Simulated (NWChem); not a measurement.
# InH4SCl; SMILES of its parts S.[InH2][Cl]

```xyz
7

In     0.6730     0.4253    -0.0063
H      1.3474     0.5013    -1.5816
H      1.3289     0.4428     1.5817
Cl    -1.6603     1.0605    -0.0052
S     -0.3420    -2.2467    -0.0460
H     -0.4603    -2.3286     1.2978
H     -1.4947    -1.5361    -0.1657
```
Atoms are numbered in this order, from 1.

Program: NWChem. All runs use the structure optimised with PBE0/def2-SVP. def2 effective core potentials on In; no spin-orbit coupling. Level SCAN/def2-SVP: energy and gradient on several grids; changes count from the extra-fine grid, which is no exact limit either.

```
grid     size of the energy change (μHa)  largest change of a gradient component (μHa/bohr)  time, medium = 1 (rough)
-------  -------------------------------  -------------------------------------------------  ------------------------
xcoarse                            10000                                               5000                       0.5
coarse                              3000                                               2000                   about 1
medium                               700                                                700                   about 1
fine                                  30                                                400                   about 1
xfine                               < 10                                               < 30                         2
```
